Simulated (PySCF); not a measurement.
## Finite-field polarisability of K⁺ (potassium, charge +1)

[Ar], closed-shell 1S. All numbers are calculated (PySCF 2.14, the spin-free X2C one-electron Hamiltonian (Gaussian nucleus), in dyall-acv3z). Frozen: [Ne]. Energy changes in a uniform field (μhartree):

| axis | F (au) | HF | MP2 | CCSD | CCSD(T) |
| --- | --- | --- | --- | --- | --- |
| x | 0.0061 | -101.196 | -102.655 | -102.392 | -102.660 |
| x | 0.0122 | -404.836 | -410.678 | -409.625 | -410.699 |

(1) Derive α along x at CCSD(T) from the two fields.

(2) And the mean polarisability at each level?

## Answers

(1) With ΔE = −αF²/2 − γF⁴/24, α = −(16 ΔE(F) − ΔE(2F))/(6F²) = 5.518 bohr³.

(2) HF 5.439, MP2 5.517, CCSD 5.503, CCSD(T) 5.518 bohr³.
